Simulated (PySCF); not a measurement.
# Finite-field polarisability of F²⁺ (fluorine, charge +2)

[He] 2s2 2p3, high-spin 4S determinant. Calculation: PySCF 2.14, in def2-QZVPPD (8s5p4d2f1g, 66 functions); the non-relativistic Hamiltonian (point nucleus). Frozen: 1s2. Energy changes in a uniform field (μhartree):

```json
{"axis": "x", "F (au)": "0.013", "HF": "-107.305", "MP2": "-102.802", "CCSD": "-102.838", "CCSD(T)": "-102.817"}
{"axis": "x", "F (au)": "0.026", "HF": "-429.206", "MP2": "-411.216", "CCSD": "-411.360", "CCSD(T)": "-411.277"}
```

Problem. Derive α along x at CCSD(T) from the two fields.

Solution. With ΔE = −αF²/2 − γF⁴/24, α = −(16 ΔE(F) − ΔE(2F))/(6F²) = 1.217 bohr³.

Problem. And the mean polarisability at each level?

Solution. HF 1.270, MP2 1.217, CCSD 1.217, CCSD(T) 1.217 bohr³.
